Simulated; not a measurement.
Method: PBE0-D3(BJ)/def2-SVP // PBE-D3(BJ)/def2-SVP.

Input:
```yaml
crystal:
  periodic: [false, false, false]
  atoms:
    - { symbol: Si, position_ang: [1.152636, -0.064415, 0.334218] }
    - { symbol: Si, position_ang: [-1.145248, 2.167566, 0.317973] }
    - { symbol: Si, position_ang: [-3.377521, -0.103355, 0.460171] }
    - { symbol: Si, position_ang: [-1.099576, -2.334721, 0.469212] }
    - { symbol: Si, position_ang: [1.043264, -0.171546, -2.852607] }
    - { symbol: Si, position_ang: [-1.236376, 2.063409, -2.864795] }
    - { symbol: Si, position_ang: [-3.467787, -0.211324, -2.727159] }
    - { symbol: Si, position_ang: [-1.192283, -2.445284, -2.714919] }
    - { symbol: O, position_ang: [0.227939, 1.292057, 0.623648] }
    - { symbol: O, position_ang: [0.258482, -1.418147, 0.719441] }
    - { symbol: O, position_ang: [1.56331, -0.116716, -1.278599] }
    - { symbol: O, position_ang: [-2.488517, 1.275205, 0.716716] }
    - { symbol: O, position_ang: [-1.203613, 2.584997, -1.288972] }
    - { symbol: O, position_ang: [-2.458514, -1.441604, 0.808134] }
    - { symbol: O, position_ang: [-3.883779, -0.162288, -1.120452] }
    - { symbol: O, position_ang: [-1.148302, -2.856867, -1.107054] }
    - { symbol: O, position_ang: [0.12269, 1.168244, -3.193493] }
    - { symbol: O, position_ang: [0.148479, -1.547808, -3.106306] }
    - { symbol: O, position_ang: [-2.594123, 1.143294, -3.12544] }
    - { symbol: O, position_ang: [-2.568412, -1.572619, -3.035644] }
    - { symbol: H, position_ang: [-1.128383, 3.401949, 1.135458] }
    - { symbol: H, position_ang: [-4.562573, -0.086536, 1.346818] }
    - { symbol: H, position_ang: [-1.063083, -3.513249, 1.364829] }
    - { symbol: H, position_ang: [2.219737, -0.189379, -3.751151] }
    - { symbol: H, position_ang: [-1.270025, 3.239651, -3.762616] }
    - { symbol: H, position_ang: [-4.700544, -0.249975, -3.545305] }
    - { symbol: H, position_ang: [-1.202829, -3.680515, -3.530335] }
    - { symbol: C, position_ang: [2.674289, -0.008459, 1.396051] }
    - { symbol: C, position_ang: [2.357435, 0.084196, 2.905043] }
    - { symbol: C, position_ang: [3.594303, 0.123346, 3.757924] }
    - { symbol: C, position_ang: [3.943279, 1.130297, 4.576454] }
    - { symbol: H, position_ang: [3.29057, 0.859161, 1.076441] }
    - { symbol: H, position_ang: [3.27905, -0.915116, 1.175402] }
    - { symbol: H, position_ang: [1.73509, 0.982408, 3.102821] }
    - { symbol: H, position_ang: [1.737564, -0.795662, 3.190639] }
    - { symbol: H, position_ang: [4.263205, -0.75425, 3.672514] }
    - { symbol: H, position_ang: [4.871727, 1.099231, 5.168485] }
    - { symbol: H, position_ang: [3.307735, 2.025522, 4.687157] }
basis:
  gaussian: { orbitals: def2-svp }
hamiltonian:
  xc: pbe0
  dispersion: d3bj
output:
  orbitals: { seedname: orb }
  forces: true
scf:
  lower_state_search: light
magnetization:
  spin_polarized: false
```

Output:

```
Functional definition: PBE0
4150 factors; integrals over basis functions are off by at most 1.2e-3 eV
mean field evaluation 1: about -91854.0270 eV, gradient 1.5e2 eV
mean field evaluation 2: about -91818.4367 eV, gradient 2.0e2 eV
mean field evaluation 4: about -91893.5913 eV, gradient 5.4e0 eV
mean field evaluation 8: about -91893.9493 eV, gradient 5.1e-1 eV
mean field evaluation 16: about -91893.9499 eV, gradient 2.6e-4 eV
mean field -91893.94989851 eV, -3377.0403708140 hartree, gradient 3.0e-5 eV, S^2 0.000000; 0 other end points of the search recorded, 0 dependent functions left out
reference -91893.94995655 eV, -3377.0403729469 hartree; 123, 123 occupied and 315, 315 virtual orbitals, 4150 factors
Total energy: -91895.60467362 eV, -3377.1011826774 hartree
Atom 0 at     1.152636    -0.064415     0.334218 Å, force    -0.138709    -0.000363    -0.068140 eV/Å
Atom 1 at    -1.145248     2.167566     0.317973 Å, force     0.001364    -0.123385    -0.083263 eV/Å
Atom 2 at    -3.377521    -0.103355     0.460171 Å, force     0.114580    -0.001747    -0.083411 eV/Å
Atom 3 at    -1.099576    -2.334721     0.469212 Å, force    -0.000929     0.118202    -0.088056 eV/Å
Atom 4 at     1.043264    -0.171546    -2.852607 Å, force    -0.114653     0.001170     0.087573 eV/Å
Atom 5 at    -1.236376     2.063409    -2.864795 Å, force     0.002435    -0.111725     0.086306 eV/Å
Atom 6 at    -3.467787    -0.211324    -2.727159 Å, force     0.118444     0.003678     0.078132 eV/Å
Atom 7 at    -1.192283    -2.445284    -2.714919 Å, force    -0.000315     0.118407     0.078701 eV/Å
Atom 8 at     0.227939     1.292057     0.623648 Å, force    -0.195916    -0.197755    -0.252997 eV/Å
Atom 9 at     0.258482    -1.418147     0.719441 Å, force    -0.200000     0.177756    -0.267582 eV/Å
Atom 10 at     1.563310    -0.116716    -1.278599 Å, force    -0.385945    -0.002450     0.022187 eV/Å
Atom 11 at    -2.488517     1.275205     0.716716 Å, force     0.192315    -0.207440    -0.280544 eV/Å
Atom 12 at    -1.203613     2.584997    -1.288972 Å, force     0.006296    -0.399106     0.012881 eV/Å
Atom 13 at    -2.458514    -1.441604     0.808134 Å, force     0.187115     0.191329    -0.293582 eV/Å
Atom 14 at    -3.883779    -0.162288    -1.120452 Å, force     0.398307     0.003877    -0.011604 eV/Å
Atom 15 at    -1.148302    -2.856867    -1.107054 Å, force    -0.000953     0.398750    -0.015368 eV/Å
Atom 16 at     0.122690     1.168244    -3.193493 Å, force    -0.188023    -0.191313     0.290510 eV/Å
Atom 17 at     0.148479    -1.547808    -3.106306 Å, force    -0.191444     0.205662     0.277382 eV/Å
Atom 18 at    -2.594123     1.143294    -3.125440 Å, force     0.208069    -0.187657     0.281834 eV/Å
Atom 19 at    -2.568412    -1.572619    -3.035644 Å, force     0.204571     0.210435     0.268908 eV/Å
Atom 20 at    -1.128383     3.401949     1.135458 Å, force    -0.002605    -0.187489    -0.123981 eV/Å
Atom 21 at    -4.562573    -0.086536     1.346818 Å, force     0.180395    -0.002590    -0.135124 eV/Å
Atom 22 at    -1.063083    -3.513249     1.364829 Å, force    -0.004833     0.179888    -0.135224 eV/Å
Atom 23 at     2.219737    -0.189379    -3.751151 Å, force    -0.178545     0.002768     0.137231 eV/Å
Atom 24 at    -1.270025     3.239651    -3.762616 Å, force     0.005357    -0.179521     0.136273 eV/Å
Atom 25 at    -4.700544    -0.249975    -3.545305 Å, force     0.187770     0.005484     0.124467 eV/Å
Atom 26 at    -1.202829    -3.680515    -3.530335 Å, force     0.002331     0.188070     0.124523 eV/Å
Atom 27 at     2.674289    -0.008459     1.396051 Å, force     0.064500     0.004627     0.008678 eV/Å
Atom 28 at     2.357435     0.084196     2.905043 Å, force    -0.093099    -0.002349    -0.041625 eV/Å
Atom 29 at     3.594303     0.123346     3.757924 Å, force     0.157292     0.227051     0.210218 eV/Å
Atom 30 at     3.943279     1.130297     4.576454 Å, force    -0.104589    -0.251374    -0.212357 eV/Å
Atom 31 at     3.290570     0.859161     1.076441 Å, force    -0.156137    -0.203299     0.080703 eV/Å
Atom 32 at     3.279050    -0.915116     1.175402 Å, force    -0.150854     0.215297     0.057557 eV/Å
Atom 33 at     1.735090     0.982408     3.102821 Å, force     0.161878    -0.214266    -0.048042 eV/Å
Atom 34 at     1.737564    -0.795662     3.190639 Å, force     0.167636     0.220301    -0.057049 eV/Å
Atom 35 at     4.263205    -0.754250     3.672514 Å, force    -0.162961     0.232124     0.032996 eV/Å
Atom 36 at     4.871727     1.099231     5.168485 Å, force    -0.249695    -0.005877    -0.163937 eV/Å
Atom 37 at     3.307735     2.025522     4.687157 Å, force     0.159552    -0.235170    -0.035173 eV/Å
Dipole moment:     0.146022    -0.018845     0.071374 e Å
```

Cost: around 19 core-minutes (rough).
